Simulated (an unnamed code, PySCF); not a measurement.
Energy difference R1 + R2 → P1, each structure at its B3LYP-D3(BJ)/def2-TZVP stationary point, reached from a drawn start (curvature not checked).
R1: SiCl4 (SMILES Cl[Si](Cl)(Cl)Cl), charge 0, multiplicity 1.
P1, Cl4H3NSi (SMILES Cl[Si](Cl)(Cl)Cl.N) (charge 0, multiplicity 1):
| atom | x (Å) | y (Å) | z (Å) |
|---|---|---|---|
| Si | -0.0001 | -0.0001 | -1.5843 |
| N | -0.0002 | 0.0000 | 1.7635 |
| H | 0.4125 | 0.8497 | 2.1311 |
| H | -0.9414 | -0.0676 | 2.1334 |
| H | 0.5298 | -0.7815 | 2.1322 |
| Cl | -0.0001 | -0.0003 | -3.6293 |
| Cl | 1.9364 | 0.1465 | -0.9820 |
| Cl | -1.0955 | 1.6035 | -0.9822 |
| Cl | -0.8416 | -1.7503 | -0.9823 |
R2: NH3 (SMILES N), charge 0, multiplicity 1.

P less R. No zero-point or thermal terms. One arrangement of each flexible species, with no search for the lowest. No counterpoise correction.

Correlated levels freeze the cores. CBS: X⁻³ extrapolation of the correlation energy, Hartree–Fock from the larger set.

Programs: the unnamed code with Gaussian orbitals; PySCF for M06-2X and the D3/D4 terms. All values are computed, each at the level named.

The comparison value is -2.41 kcal/mol (MP2/CBS(aug-cc-pV(T+d)Z, aug-cc-pV(Q+d)Z) + ΔCCSD(T)/aug-cc-pV(D+d)Z). It is a level with limits of its own, not the exact answer.

Task: Order these levels by how close they come to the comparison value for the reaction energy, closest first: M06-2X/def2-TZVPPD, BHLYP-D3(BJ)/def2-TZVPPD, B2PLYP/def2-TZVPPD, BLYP-D3(BJ)/def2-TZVPPD, CAM-B3LYP/def2-TZVPPD. Give each level's value less the comparison value.

Result: BLYP-D3(BJ)/def2-TZVPPD (0.05 kcal/mol), BHLYP-D3(BJ)/def2-TZVPPD (-0.31 kcal/mol), M06-2X/def2-TZVPPD (-0.84 kcal/mol), B2PLYP/def2-TZVPPD (1.50 kcal/mol), CAM-B3LYP/def2-TZVPPD (1.74 kcal/mol)
